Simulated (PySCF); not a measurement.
# C₆ coefficients of unlike pairs at B97-3

Calculated with PySCF 2.14 from the dipole response of each species, C₆(A,B) = (3/π) ∫ α_A(iu) α_B(iu) du, in atomic units, from isotropic polarisabilities. For ions this is the dispersion term alone; charge-induced terms of lower order in 1/R come first.

| species | configuration | basis | relativity | α (bohr³) | C₆ (like pair) |
| --- | --- | --- | --- | --- | --- |
| Pb⁺ | [Xe] 4f14 5d10 6s2 6p1 (2P) | aug-cc-pVQZ-PP with ECP60MDF (7s7p5d3f2g) | core potential | 27.77 | 237.0 |
| At | [Xe] 4f14 5d10 6s2 6p5 (2P) | def2-QZVPPD with the def2 core potential (60 electrons) (8s7p5d4f1g) | core potential | 40.32 | 498.9 |
| Kr | [Kr] (1S) | aug-cc-pVTZ-DK (7s6p4d2f) | spin-free X2C | 17.15 | 133.1 |
| Xe⁺ | [Kr] 4d10 5s2 5p5 (2P) | aug-cc-pVQZ-PP with ECP28MDF (7s7p5d3f2g) | core potential | 18.10 | 155.3 |

**Question.** Estimate C₆ for Kr with At.

**Answer.** The integral gives 254.5. The combination rule 2 C_A C_B / (C_A α_B/α_A + C_B α_A/α_B) gives 252.9 and the geometric mean 257.7.

No spin-orbit coupling is included.

The other pairs:

```tsv
pair	C₆
Kr, Pb⁺	175.7
At, Pb⁺	343.5
Xe⁺, Kr	143.7
Xe⁺, Pb⁺	189.6
Xe⁺, At	274.3
```
